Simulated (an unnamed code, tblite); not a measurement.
Forces on nido-2,3-C2B4H8 (C2H8B4) at its r2SCAN-D4/def2-SVP geometry. Charge 0, multiplicity 1.

The xTB rows come from tblite.

GFN1-xTB (tblite), largest force 1.66 eV/Å:

```xyz
14
positions Å, forces eV/Å
C     1.402    0.244   -0.127    0.495    0.101    0.381
B     0.743   -0.193    1.179    0.817   -0.092    0.493
B    -0.850   -0.303   -1.079   -0.184   -0.161   -0.927
B    -0.929   -0.603    0.684   -0.880   -0.247    0.632
B    -0.210    0.870    0.106   -0.861    1.312    0.543
C     0.581    0.188   -1.291   -0.197    0.053   -0.599
H     2.307    0.860   -0.146   -0.268   -0.255   -0.075
H     1.120   -0.024    2.304   -0.066   -0.066   -0.509
H    -1.788   -0.224   -1.821    0.459   -0.030    0.236
H    -1.889   -0.801    1.371    0.358    0.068   -0.256
H    -0.524    2.012    0.272    0.241   -0.503   -0.145
H     0.875    0.762   -2.177   -0.009   -0.238    0.294
H     0.106   -1.357    1.107    0.127    0.034    0.078
H    -0.944   -1.430   -0.382   -0.032    0.023   -0.148
```

GFN2-xTB (tblite), largest force 1.00 eV/Å:

```
C 0.138 0.443 0.317
B 0.172 -0.297 0.379
B -0.285 -0.329 -0.269
B -0.385 -0.548 0.298
B -0.700 0.545 0.467
C -0.272 0.414 -0.264
H -0.181 -0.338 -0.185
H 0.043 -0.019 -0.646
H 0.623 0.021 0.176
H 0.407 0.154 -0.294
H 0.337 -0.513 -0.213
H 0.128 -0.317 0.254
H 0.061 0.397 0.093
H -0.085 0.387 -0.114
```

ωB97M-V/def2-TZVP (unnamed code), largest force 0.45 eV/Å:

```
C 0.014 0.067 0.004
B 0.155 0.008 0.055
B 0.001 -0.003 -0.165
B -0.082 -0.119 0.064
B -0.239 0.352 0.151
C -0.002 0.066 -0.018
H -0.361 -0.227 -0.013
H -0.139 -0.047 -0.399
H 0.330 -0.014 0.267
H 0.351 0.085 -0.252
H 0.098 -0.429 -0.048
H -0.099 -0.209 0.359
H -0.035 0.234 -0.034
H 0.009 0.237 0.029
```

Wall times with 14 atoms in the input: wB97M-V/def2-TZVP single point in the unnamed code, 12 s on 4 threads, on Arm Neoverse V1. The hosts were shared, and the unnamed code was a development build.
